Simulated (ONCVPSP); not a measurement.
Te (Z = 52): ONCV pseudisation with PBE, scalar-relativistic reference atom.

```json
{"Element": "Te", "Generator": "ONCVPSP 4.0.1", "Type": "optimised norm-conserving Vanderbilt (ONCV)", "Functional": "PBE", "Relativity": "scalar-relativistic", "Frozen core": "[Kr] 4d10", "Valence charge": "6", "Reference configuration": "5s2 5p4", "Partial waves": "5s: rc 1.45 bohr, ncon 4, nbas 7, qcut 5.2 1/bohr, 2 projectors, debl 2.2 Ha; 5p: rc 1.85 bohr, ncon 5, nbas 8, qcut 4.7 1/bohr, 2 projectors, debl 3.8 Ha; d scattering state at 0.36 Ha: rc 1.85 bohr, ncon 4, nbas 7, qcut 5.5 1/bohr, 2 projectors, debl 4 Ha", "Local potential": "polynomial inside 1.15 bohr (lpopt 5, dvloc0 0 Ha)", "Core correction": "Teter function, fcfact 1.5, rcfact 1.75"}
```

All-electron outer shells of the reference configuration (PBE, scalar-relativistic, ld1.x):

```
shell  level (eV)  outermost node (bohr)  outermost maximum (bohr)
   4p     -114.41                   0.38                      0.74
   4d      -41.65                   0.36                      0.81
   5s      -15.11                   0.91                      1.80
   5p       -5.95                   1.00                      2.17
```

(1) Does the generator finish with these settings?

Answers

(1) No. ONCVPSP 4.0.1 stopped with "optimize: ERROR ps0norm > uunorm, code will stop": the continuity conditions at rc already need more norm inside rc than the all-electron wave has, so norm conservation cannot be met. It happened in the s channel.

Cost: the ONCVPSP run behind this lasted 0.39 s of wall time on one thread (processor not recorded).
